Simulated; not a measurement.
`F[C@H]1O[C@H]1[SiH3]` + `CN[SiH2]F` → `CN([SiH3])[SiH2]F` + `FC1CO1`  (ligand exchange at the Si–C bond)

Program: an electronic-structure code. Geometries: PBE0-D4/def2-TZVP. ΔE: electronic, gas phase. CCSD(T)/CBS is the MP2 limit (def2-TZVPP, def2-QZVPP) plus CCSD(T) − MP2 in def2-TZVPP, frozen cores. DFT in def2-TZVPP. One conformer a species, not always the lowest.

Is it downhill or uphill in electronic energy at CCSD(T)/CBS, and by how much? (Estimate.)

The program gave: Downhill: ΔE = -14.5 kcal/mol.

What do these levels give: ωB97X-V, ωB97M-V, HF/def2-TZVPP, SCS-MP2/def2-TZVPP, MP2/def2-QZVPP, SCS-MP2/def2-QZVPP? (An estimate is asked.)

Computed: ωB97X-V -13.9, ωB97M-V -14.0, HF/def2-TZVPP -15.3, SCS-MP2/def2-TZVPP -15.3, MP2/def2-QZVPP -15.4, SCS-MP2/def2-QZVPP -15.3 kcal/mol.

Largest T1 diagnostic among the species: 0.013.

The D4 term adds −1.3 kcal/mol with B3LYP and −0.7 kcal/mol with PBE0; it sums over pairs of atoms, weighted by their polarisabilities, and B3LYP, whose exchange is more repulsive, gets the larger term. From PBE to PBE0 (25 % exact exchange), in def2-TZVPP and without D4, ΔE moves by −1.2 kcal/mol.

B3LYP here is the variant with VWN-RPA as its local correlation; programs differ in this.

Wall times of runs on species here (7 to 13 atoms): PBE0-D4/def2-TZVPP single point (4 runs), 1.9 to 3.2 s each on 2 to 4 threads; PBE0-D4/def2-TZVP vibrational analysis (2 runs), 99 s to 3.2 min each on 2 threads. They ran on various AMD EPYC, Arm Neoverse and Intel Xeon processors (where recorded). Some hosts were shared, and the program was a development build.
